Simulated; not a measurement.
Values are calculated unless marked as measured or tabulated.
The technetium ion Tc2+, configuration [Ar] 3d10 4s2 4p4 4d5 5p2 (not the ground configuration). Code: a radial shooting solver on a logarithmic mesh with Libxc functionals. Model: Dirac Kohn-Sham, LDA (Slater exchange, VWN5 correlation), spin-unpolarised, spherical densities, finite nucleus; open shells are shared between the two j in proportion to 2j + 1; Fermi nuclear charge, rms radius 4.4112 fm.

Normalised radial functions P(r) = r R(r) (large component), r in bohr:

r	4p1/2	4d3/2	5p1/2
0.005265	0.0142	0.0001	0.0053
0.008306	0.0293	0.0004	0.0110
0.013	0.0593	0.0014	0.0222
0.02035	0.1156	0.0046	0.0433
0.03211	0.2099	0.0150	0.0786
0.05025	0.3240	0.0440	0.1212
0.07928	0.3741	0.1165	0.1394
0.1241	0.1894	0.2528	0.0691
0.1958	-0.2864	0.4171	-0.1096
0.3064	-0.5831	0.4192	-0.2133
0.4796	-0.0685	0.0469	-0.0013
0.7567	0.8742	-0.5856	0.3254
1.184	0.9991	-0.9011	0.1535
1.869	0.4022	-0.6337	-0.4493
2.925	0.0554	-0.2176	-0.6587
4.615	0.0016	-0.0272	-0.3049
7.223	0.0000	-0.0008	-0.0397
11.31	0.0000	0.0000	-0.0009

4p1/2: eigenvalue -77.095 eV, 2 radial nodes at r = 0.152, 0.496 bohr, <r> = 1.12 bohr, 90 % of the charge inside 1.64 bohr. 4d3/2: eigenvalue -33.496 eV, 1 radial node at r = 0.497 bohr, <r> = 1.44 bohr, 90 % of the charge inside 2.21 bohr. 5p1/2: eigenvalue -17.449 eV, 3 radial nodes at r = 0.151, 0.480, 1.34 bohr, <r> = 2.98 bohr, 90 % of the charge inside 4.30 bohr.

Time and hardware: the calculation behind this took 0.17 s of wall time on one thread (processor not recorded).
